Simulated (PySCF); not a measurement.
A side-by-side comparison of computed properties.

First species: C4H4S2.
InChI=1S/C4H4S2/c5-4-1-2-6-3-4/h1-3,5H

Second species: 3-nitrotoluene, C₇H₇NO₂.
SMILES with atom numbers: `[CH3:1][c:2]1[cH:3][cH:4][cH:5][c:6]([N+:7](=[O:8])[O-:9])[cH:10]1` (hydrogens: H11, H12, H13 on C1; H14 on C3; H15 on C4; H16 on C5; H17 on C10)

Cartesian coordinates in Å at the GFN2-xTB level; atoms count from 1:
```xyz
17
C7H7NO2 angstrom
C     -2.4216   -0.6937    0.2607
C     -1.0628   -0.0948    0.0792
C     -0.9231    1.2617   -0.2082
C      0.3242    1.8342   -0.3921
C      1.4655    1.0602   -0.2932
C      1.3295   -0.2915   -0.0055
N      2.5078   -1.1141    0.1027
O      2.3546   -2.2892    0.3621
O      3.5845   -0.5838   -0.0723
C      0.0806   -0.8708    0.1814
H     -2.9681   -0.6713   -0.6816
H     -2.3527   -1.7248    0.5957
H     -2.9949   -0.1239    0.9896
H     -1.8091    1.8744   -0.2884
H      0.4070    2.8872   -0.6127
H      2.4502    1.4781   -0.4315
H      0.0215   -1.9257    0.4040
```

Levels: PBE0/pcSseg-1 for dipole moment, HOMO energy, LUMO energy and HOMO–LUMO gap; GFN2-xTB for rotational constant A and rotational constant C. Geometries: GFN2-xTB. Each species is one conformer at its optimised geometry, gas phase, non-relativistic unless stated. Electronic properties by PySCF.

Dipoles, sizes and rotational constants follow the conformer. The torsions of the flexible species, by atom-mapped SMILES:
- `[SH:1][c:2]1[cH:3][cH:4][s:5][cH:6]1`: H–S1–C2–C3 0°
- `[CH3:1][c:2]1[cH:3][cH:4][cH:5][c:6]([N+:7](=[O:8])[O-:9])[cH:10]1`: C5–C6–N7–O8 180°

| property | column X | column Y |
| --- | --- | --- |
| dipole moment | 5.03 D | 1.41 D |
| HOMO energy | -7.82 eV | -6.29 eV |
| LUMO energy | -2.48 eV | -0.56 eV |
| HOMO–LUMO gap | 5.34 eV | 5.73 eV |
| rotational constant A | 2.710 GHz | 7.083 GHz |
| rotational constant C | 0.733 GHz | 1.249 GHz |

(1) Which column belongs to which species?

(2) How does each property change from the first species to the second?

Answers

(1) Column X is the second species and column Y the first. The first has 10 atoms and 60 electrons, the second 17 and 72.

(2) dipole moment +3.62 D; HOMO energy -1.53 eV; LUMO energy -1.92 eV; HOMO–LUMO gap -0.39 eV; rotational constant A -4.373 GHz; rotational constant C -0.516 GHz.

On the first: In atomic units the dipole is 0.55 e·bohr (1 au = 2.5417 D).

On the second: The dipole matches unit charges of opposite sign 1.05 Å apart (1 e·Å = 4.8032 D).

Time and hardware: of two timed runs behind this (PBE0/pcSseg-1 NMR shielding; inputs of 10 to 17 atoms), the shorter needed 12 s of wall time and the longer 40 s, on one thread (processor not recorded).
